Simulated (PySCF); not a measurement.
What settings do to a single point of [Lu(HCS2)]2+

The sound run of [Lu(HCS2)]2+ (singlet in the valence; each metal's 4f electrons, 14 of them, lie in its core potential, out of spins and levels) uses PySCF 2.14.0, RKS BP86, Lu lcecp-1-SVP with ECP60, S def2-SVP, C def2-SVP, H def2-SVP; non-relativistic Hamiltonian with scalar-relativistic core potentials where named; density fitting; no spin-orbit coupling, grid (50, 194), threshold 1e-8 Eh and 55 cycles, at the relaxed geometry:

```xyz
5

Lu    0.0000    0.0000   -0.3889
S     1.5764    0.0000    1.5406
S    -1.5764    0.0000    1.5406
C     0.0000    0.0000    2.2461
H     0.0000    0.0000    3.3641
```

There Lu1 has a Mulliken charge of 1.46 e and the dipole about the centre of mass is 0.93 D. Each run below changes one thing and starts from free metal ions and neutral atoms unless it says otherwise; with 55 cycles, smearing, a level shift and second-order steps follow where DIIS fails, and their cycles count. Energy shifts count from the sound run. On f atoms grids over 110 angular points are at least (60, 302).

```
                                                       change        outcome  cycles  energy shift (eV)  largest force component (eV/Å)  charge on Lu1 (e)  dipole about the centre of mass (D)
                                                cycle limit 8  not converged       8                  –                               –                  –                                    –
                                       all coordinates × 1.12      converged      11               1.73                            4.36               1.56                                 1.23
                         spin (2S) set to 12, limit 59 cycles      converged      11              39.72                           14.99               0.05                                10.14
start from a density of up to 30 smeared cycles (not counted)      converged       8             0.0000                            0.01               1.46                                 0.93
```

(1) How does the run with this change end: threshold 1e-06?

Unsound on purpose, so not properties of the compound: spin (2S) set to 12, limit 59 cycles.

Forces carry noise of the integration grid, about 0.01 to 0.03 eV/Å.

An lcecp potential fixes the number of 4f electrons, so in runs with it no electron can move into or out of that shell.

## Answers

(1) outcome converged, cycles 9, energy shift (eV) 0.0000, largest force component (eV/Å) 0.01, charge on Lu1 (e) 1.46, dipole about the centre of mass (D) 0.94.

Cost: 7 timed runs behind this (inputs of 5 atoms; 1 unconverged or failed) lasted 1.8 to 24 s of wall time each (median 3.9 s), on 2 threads of Arm Neoverse V1. The hosts were shared with other jobs, which can slow a run.
